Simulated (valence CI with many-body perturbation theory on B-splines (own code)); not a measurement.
The numbers below are computed, except where a source is named.
# Level structure of Es18+

Level of theory: relativistic CI+MBPT: three valence electrons over a frozen Dirac-Fock core [Xe] 4f14 5d10, a basis of 7 s, 7 p, 7 d, 7 f, 4 g, 2 h functions for each j, with the one-electron correlation potential Σ1 (screened to all orders), the two-electron term Σ2, the three-electron term Σ3, Breit, model QED; selected single and double excitations, second order for the rest, scaled by the run's own slope (own B-spline code, finite nucleus).

No measured spectrum was set against this ion. As an estimate, terms of the open shell hold to a few per cent of their energy, and close levels can change places; configurations with another count of f electrons can be misplaced by thousands of cm⁻¹.

Levels 181 to 194 of 194, with energies above the lowest level, (5f5/2 6s^2) J=5/2. "Leading %" is the weight of the configuration and term that name the level; weights of strongly mixed levels are sums over their largest components and can fall short. In the jj column 3d3/2^4 stands for four electrons in 3d with j = 3/2.

| No. | Configuration | Term | J | E (eV) | Leading % | g | Second component | Leading jj |
| --- | --- | --- | --- | --- | --- | --- | --- | --- |
| 181 | 5f6p² | ²D° | 5/2 | 95.15 | 37 | 1.198 | 30 % 5f6p² ⁴D° | 5f7/2 6p1/2 6p3/2 (84 %) |
| 182 | 5f6p² | ²F° | 7/2 | 95.83 | 64 | 1.111 | 9 % 5f6p² ⁴F° | 5f7/2 6p1/2 6p3/2 (86 %) |
| 183 | 5f6p² | ²G° | 9/2 | 96.09 | 61 | 1.101 | 13 % 5f6p² ²H° | 5f7/2 6p1/2 6p3/2 (82 %) |
| 184 | 5f²6p | ²P° | 3/2 | 96.13 | 39 | 1.241 | 23 % 5f6p² ²P° | 5f7/2 6p1/2 6p3/2 (42 %) |
| 185 | 5f6p² | ²H° | 11/2 | 96.21 | 56 | 1.153 | 35 % 5f6p² ⁴G° | 5f7/2 6p1/2 6p3/2 (91 %) |
| 186 | 5f6p² | ²F° | 5/2 | 97.44 | 45 | 1.001 | 28 % 5f6p² ²D° | 5f7/2 6p1/2 6p3/2 (92 %) |
| 187 | 6s6p² | ⁴P | 5/2 | 97.79 | 47 | 1.391 | 40 % 6s6p² ²D | 6s 6p3/2^2 (85 %) |
| 188 | 5f²6p | ²P° | 3/2 | 98.02 | 36 | 1.208 | 23 % 5f6p² ²P° | 5f7/2 6p1/2 6p3/2 (46 %) |
| 189 | 6s6p² | ²S | 1/2 | 101.99 | 69 | 1.919 | 16 % 6s6p² ⁴P | 6s 6p3/2^2 (98 %) |
| 190 | 6s6p² | ²P | 3/2 | 102.14 | 61 | 1.195 | 29 % 6s6p² ²D | 6s 6p3/2^2 (97 %) |
| 191 | 6p³ | ²P° | 3/2 | 103.31 | 38 | 1.328 | 23 % 6p³ ²D° | 6p1/2^2 6p3/2 (83 %) |
| 192 | 5f6s6d | ⁴H° | 7/2 | 107.26 | 81 | 0.712 | 14 % 5f6s6d ²G° | 5f5/2 6s 6d3/2 (99 %) |
| 193 | 5f6s6d | ⁴G° | 5/2 | 107.36 | 70 | 0.694 | 13 % 5f6s6d ⁴F° | 5f5/2 6s 6d3/2 (95 %) |
| 194 | 5f6s6d | ⁴F° | 3/2 | 107.41 | 70 | 0.545 | 23 % 5f6s6d ²D° | 5f5/2 6s 6d3/2 (94 %) |

The calculation behind this took 2.2 min of wall time on one thread of Intel Xeon at 2.3 GHz. The host was shared with other jobs, which can slow a run.
